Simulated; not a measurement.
Program: an electronic-structure code. Geometries: PBE0-D4/def2-TZVP. ΔE: electronic, gas phase. CCSD(T)/CBS is the MP2 limit (def2-TZVPP, def2-QZVPP) plus CCSD(T) − MP2 in def2-TZVPP, frozen cores. DFT in def2-TZVPP. For Ge outer-core shells are correlated without core-valence functions, which leaves a few kJ/mol of doubt a bond. Scalar relativity is left out up to krypton. Each species was taken in one conformer, which may not be the lowest.

`O[SiH2]/C=C\[SiH](O)O` + `[SH][GeH3]` → `O[SiH2][S][GeH3]` + `C=C[SiH](O)O`  (ligand exchange at the Si–C bond)

`O[SiH2]/C=C\[SiH](O)O`:

Z-matrix (Å, degrees):
```
Si
C 1 1.867
O 1 1.637 2 112.9
H 1 1.485 2 109.0 3 -118.6
H 1 1.491 2 106.9 3 124.5
C 2 1.338 1 128.6 3 -3.6
H 2 1.094 1 114.4 3 177.0
H 3 0.968 1 116.3 2 49.5
Si 6 1.853 2 129.3 1 0.7
H 6 1.092 2 117.7 1 -179.9
O 9 1.645 6 108.0 2 -167.3
O 9 1.659 6 107.9 2 -49.5
H 9 1.487 6 114.0 2 72.7
H 11 0.957 9 117.4 6 -126.7
H 12 0.959 9 116.8 6 -160.3
```

`[SH][GeH3]`:

```xyz
6

S     1.056    1.122   -0.769
Ge   -0.510   -0.201    0.093
H     2.071    0.515   -0.132
H    -0.526   -0.085    1.625
H    -0.264   -1.662   -0.316
H    -1.827    0.311   -0.501
```

`O[SiH2][S][GeH3]`:

```xyz
10

O     1.722    1.499    0.813
Si    1.478   -0.016    0.232
S     0.273   -0.063   -1.526
Ge   -1.689   -0.462   -0.550
H     0.955    2.060    0.936
H     0.817   -0.877    1.250
H     2.822   -0.523   -0.113
H    -2.751   -0.227   -1.630
H    -1.737   -1.907   -0.034
H    -1.891    0.516    0.621
```

`C=C[SiH](O)O`:

Z-matrix (Å, degrees):
```
Si
C 1 1.850
O 1 1.645 2 111.7
O 1 1.645 2 105.0 3 122.8
H 1 1.482 2 113.5 3 -116.0
C 2 1.331 1 123.3 3 -125.4
H 2 1.089 1 118.4 3 54.2
H 3 0.959 1 116.8 2 49.8
H 4 0.958 1 117.3 2 173.4
H 6 1.087 2 122.2 1 179.5
H 6 1.086 2 121.3 1 -0.5
```

```csv
level,ΔE (kJ/mol)
B2PLYP,-69.9
PBE,-68.9
CCSD(T)/def2-TZVPP,-68.2
MP2/def2-QZVPP,-76.2
```

What does CCSD(T)/CBS give? (Estimate.)

The program gave: -72.3 kJ/mol. The listed levels differ from it by 2.4, 3.4, 4.1, -3.9 kJ/mol.

Largest T1 diagnostic among the species: 0.012.

The D4 term adds +4.1 kJ/mol with B3LYP and +2.5 kJ/mol with PBE0; it sums over pairs of atoms, weighted by their polarisabilities, and B3LYP, whose exchange is more repulsive, gets the larger term. In def2-TZVPP, CCSD(T) changes the Hartree–Fock value by +9.7 kJ/mol (the triples alone add +0.7 kJ/mol) and MP2 changes it by +4.0 kJ/mol.

B3LYP here is the variant with VWN-RPA as its local correlation; programs differ in this.

CCSD(T)/CBS has its own doubt, a few kJ/mol and more with outer-core shells, so smaller differences from it don't rank the levels.

Wall-clock times of runs on species here (6 to 15 atoms): PBE0-D4/def2-TZVPP single point (4 runs), 1.2 to 4.2 s each on 2 to 4 threads, plus one NVIDIA H100 GPU for one of the runs; MP2/def2-QZVPP single point (4 runs), 7.5 to 20 s each on 2 to 4 threads, plus one NVIDIA H100 GPU for one of the runs; PBE0-D4/def2-TZVP relaxation (4 runs), 8.5 to 55 s each on 2 to 4 threads, plus one NVIDIA H100 GPU for one of the runs; CCSD(T)/def2-TZVPP single point (4 runs), 13 s to 2.3 min each on 2 to 4 threads, plus one NVIDIA H100 GPU for one of the runs; PBE0-D4/def2-TZVP vibrational analysis (2 runs), 33 s to 2.1 min each on 2 to 4 threads. They ran on various AMD EPYC and Arm Neoverse processors (where recorded). Some hosts and some GPUs were shared with other jobs. The program was a development build.
